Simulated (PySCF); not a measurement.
Lowest triplet excitation (TDA) (eV) of eight silicon and germanium compounds: TDA-PBE beside TDA-PBE0, computed with PySCF for isolated molecules in the bases named; differences from unrounded values. The eight are the first of their class met in an unordered collection, after screening for sound electronic states; none was chosen by its value. Each molecule has one DFT geometry for both levels.

| molecule | basis | TDA-PBE0 | TDA-PBE | difference |
|---|---|---|---|---|
| C4H10Si2, SMILES C=C[Si@H]1CC[SiH2]1 | def2-SVPD | 3.97 | 3.90 | -0.08 |
| C₄H₁₁NSi, SMILES C/C=C/[Si@H](C)N | def2-SVPD | 4.15 | 4.26 | 0.10 |
| N-(methylaminosilyl)ethanamine (C3H12N2Si), SMILES CCN[SiH2]NC | def2-SVPD | 5.77 | 5.12 | -0.65 |
| Si(CCH)(Cl)2(H) (C₂H₂Cl₂Si), SMILES C#C[SiH](Cl)Cl | def2-SVPD | 4.67 | 4.73 | 0.05 |
| C₂H₄F₂OSi, SMILES O=C[Si@@H](F)CF | def2-SVPD | 2.38 | 2.28 | -0.11 |
| GeH5NO3, SMILES [NH2][Ge]([OH])([OH])[OH] | def2-SVPD | 5.98 | 5.09 | -0.89 |
| CH₃ClFNSi₂, SMILES F[Si@]1(Cl)N=C[SiH2]1 | def2-SVPD | 2.92 | 2.80 | -0.12 |
| C2H10FNSi2, SMILES F[SiH2]C[SiH2]CN | def2-SVPD | 5.78 | 4.92 | -0.87 |

TDA-PBE lies below TDA-PBE0 in 6 and above it in 2 of the eight; the mean signed difference is -0.32 and the largest -0.89 eV.
